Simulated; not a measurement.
B₂C₂, 4 atoms. Hardware: 4 threads of Arm Neoverse V1 on a shared host.

Correlated methods freeze 4 core orbitals.

(1) How many basis functions does each of these runs have, and roughly what does it cost? PBE-QIDH/def2-TZVP, charge 0 triplet, energy, from earlier orbitals; PBE0-D4/def2-TZVP, charge 1 doublet at the geometry of the charge 0 singlet, energy; B3LYP-D4/6-31G, charge 0 triplet, energy; PBE-QIDH/def2-TZVP, charge 0 singlet, energy, from earlier orbitals; PBE0-D4/def2-TZVPD, charge 0 singlet, energy, from earlier orbitals; CCSD(T)/def2-TZVPD, charge 0 singlet, energy, from earlier orbitals; CCSD(T)/def2-TZVPP, charge 0 triplet, energy, from earlier orbitals; PBE-D4/def2-TZVP, charge 0 singlet, energy, from earlier orbitals; CCSD(T)/def2-TZVPP, charge 0 quintet, energy, from earlier orbitals; PBE0-D4/def2-TZVP, charge 0 singlet, relaxation, 4 steps; HSE06-D4/def2-TZVP, charge 0 quintet, energy, from earlier orbitals; PBE-D4/def2-SVP, charge 0 singlet, energy, from earlier orbitals.

## Answers

(1) Other jobs shared the machine, so times can vary by a factor of up to 3. A dash marks memory too small to be measured apart from the calling script's.

| run | functions | fitting or Cholesky vectors | wall time | peak host memory (GiB) |
| --- | --- | --- | --- | --- |
| PBE-D4/def2-SVP, charge 0 singlet, energy, from earlier orbitals | 56 | 624 | 0.3 s | – |
| B3LYP-D4/6-31G, charge 0 triplet, energy | 36 | 506 | 0.4 s | – |
| PBE-D4/def2-TZVP, charge 0 singlet, energy, from earlier orbitals | 124 | 698 | 0.55 s | – |
| PBE0-D4/def2-TZVPD, charge 0 singlet, energy, from earlier orbitals | 148 | 678 | 0.9 s | – |
| PBE-QIDH/def2-TZVP, charge 0 singlet, energy, from earlier orbitals | 124 | 786 | 0.95 s | – |
| HSE06-D4/def2-TZVP, charge 0 quintet, energy, from earlier orbitals | 124 | 698 | 1.3 s | – |
| PBE-QIDH/def2-TZVP, charge 0 triplet, energy, from earlier orbitals | 124 | 782 | 1.6 s | – |
| PBE0-D4/def2-TZVP, charge 0 singlet, relaxation, 4 steps | 124 | 698 | 2.5 s | – |
| CCSD(T)/def2-TZVPP, charge 0 triplet, energy, from earlier orbitals | 124 | 782 | 5 s | 0.87 |
| CCSD(T)/def2-TZVPP, charge 0 quintet, energy, from earlier orbitals | 124 | 787 | 5.5 s | 0.87 |
| PBE0-D4/def2-TZVP, charge 1 doublet at the geometry of the charge 0 singlet, energy | 124 | 698 | 7 s | – |
| CCSD(T)/def2-TZVPD, charge 0 singlet, energy, from earlier orbitals | 148 | 918 | 13 s | 1.1 |
